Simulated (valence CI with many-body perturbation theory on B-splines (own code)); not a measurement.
# Cn LXIII: calculated level list

Calculated by valence CI with perturbative core correlation (CI+MBPT): four valence electrons over a frozen Dirac-Fock core [Kr] 4d10, radial functions for each j: 7 s, 7 p, 7 d, 7 f, 4 g, 2 h, with the one-electron correlation potential Σ1 (screened to all orders), the two-electron term Σ2, the three-electron term Σ3, Breit, model QED; selected single and double excitations, second order for the rest, scaled by the run's own slope (own B-spline code, finite nucleus).

The last digits are not significant, and no measured levels were compared; by estimate large intervals hold to a few tenths of a per cent, small ones and those within an open d or f shell to about a per cent. The list stops below the first excitations out of the core. The start configuration was taken from a lighter ion of the sequence.

Levels 91 to 107 of 107, with energies above the lowest level, (4f5/2^4) J=4. "Leading %" is the weight of the configuration and term that name the level; weights of strongly mixed levels are sums over their largest components and can fall short. In the jj column 3d3/2^4 stands for four electrons in 3d with j = 3/2. Lifetimes count E1, E2, E3, M1 and M2 decay at the calculated energies, and are blank where another channel may lead or the interval is too uncertain; long ones can be off by a factor of two.

```
No.  Configuration  Term  J  E (cm⁻¹)  Leading %  Second component            Leading jj  Lifetime
 91            4f⁴    ¹F  3   1254500         50       21 % 4f⁴ ³D  4f5/2 4f7/2^3 (97 %)    992 ns
 92            4f⁴    ³G  5   1256600         43       28 % 4f⁴ ³H  4f5/2 4f7/2^3 (97 %)    808 ns
 93            4f⁴    ¹G  4   1331800         55       25 % 4f⁴ ³F  4f5/2 4f7/2^3 (87 %)    873 ns
 94            4f⁴    ³F  3   1342200         66       17 % 4f⁴ ³D  4f5/2 4f7/2^3 (99 %)    817 ns
 95            4f⁴    ¹I  6   1345200         60       22 % 4f⁴ ³H  4f5/2 4f7/2^3 (98 %)    782 ns
 96            4f⁴    ³H  5   1365000         50       43 % 4f⁴ ¹H  4f5/2 4f7/2^3 (96 %)    952 ns
 97            4f⁴    ³P  1   1379300         81       16 % 4f⁴ ³D  4f5/2 4f7/2^3 (99 %)    702 ns
 98            4f⁴    ¹S  0   1394200         75       20 % 4f⁴ ³P  4f5/2 4f7/2^3 (66 %)   1.08 μs
 99            4f⁴    ¹D  2   1399400         59       24 % 4f⁴ ³P  4f5/2 4f7/2^3 (76 %)    855 ns
100            4f⁴    ³K  8   1408400         48       24 % 4f⁴ ⁵I        4f7/2^4 (98 %)    450 ns
101            4f⁴    ³G  5   1482200         37       22 % 4f⁴ ³H        4f7/2^4 (94 %)    443 ns
102            4f⁴    ¹D  2   1484600         28       26 % 4f⁴ ³D        4f7/2^4 (95 %)    440 ns
103            4f⁴    ³H  6   1554000         50       18 % 4f⁴ ¹I        4f7/2^4 (96 %)    391 ns
104            4f⁴    ³F  4   1564600         41       24 % 4f⁴ ¹G        4f7/2^4 (96 %)    394 ns
105            4f⁴    ³F  4   1576300         29       28 % 4f⁴ ¹G        4f7/2^4 (91 %)    421 ns
106            4f⁴    ¹D  2   1651000         34       23 % 4f⁴ ³D        4f7/2^4 (90 %)    384 ns
107            4f⁴    ³P  0   1790200         53       44 % 4f⁴ ¹S        4f7/2^4 (90 %)    313 ns
```

Where two levels of one J and parity lie close, their mixing, g and order are uncertain.

Cost: the run behind this took 92 s of wall time on one thread of Intel Xeon at 2.3 GHz. The host was shared with other jobs.
